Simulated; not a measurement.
# Which method gave which barrier?

Saddle point of CH5GaO2, singlet (CH₅GaO₂ ([CH3][Ga]([OH])[OH]) → CH₃GaO ([CH3][Ga][O]) + H₂O (still joined by a long Ga–O bond); bonds formed: O2–H4; bonds broken: O3–H4; bonds weakened to dative contacts: Ga1–O2), PBE0-D4/def2-TZVP structure:

```xyz
9
angstrom
Ga -0.3861 -0.4717 -0.3308
O 0.6252 -1.0643 1.4220
O -0.6452 -2.1497 -0.3087
H 0.1910 -1.9053 0.8873
C -0.3497 1.4123 -0.7342
H 1.5813 -1.1502 1.4760
H -0.9402 1.6288 -1.6239
H 0.6798 1.7330 -0.9000
H -0.7561 1.9670 0.1125
```

Computed with an electronic-structure code (basis: def2-TZVPP, with def2-QZVPP for the basis limit); correlated methods freeze the cores. Filled d shells of the heavier atoms are correlated. The def2 sets are not built for correlating such inner shells, so the correlated values are less sure here. B3LYP uses VWN-RPA correlation. Extrapolation: Hartree–Fock as exp(−7.88 √X), correlation as X^−2.97. Four methods, as single points on the PBE0-D4 structures, gave these electronic barriers from the start structure: 39.14, 45.65, 53.03, 64.16 kcal/mol.

(1) The methods were, in alphabetical order, B3LYP-D4, BHLYP-D4, HF, PBE-D4. Which gave which? (Judge from chemistry; the calculation decides.)

T1 diagnostic: at most 0.019.

Answers

(1) The calculation gives: PBE-D4 39.14; B3LYP-D4 45.65; BHLYP-D4 53.03; HF 64.16 kcal/mol. For comparison, CCSD(T) at an estimated basis limit (MP2 extrapolated from triple and quadruple zeta, plus CCSD(T) − MP2 in triple zeta) gives 47.62 kcal/mol.

Labels in which every atom is bracketed show which atoms are joined, not bond orders.

For scale, one of the runs: CCSD(T)/def2-TZVPP, 211 basis functions (an equivalent command: `dft run in.yaml --threads 4`). Hardware: 4 CPU threads, shared host. Wall time 110 s; peak host memory 3.1 GiB.
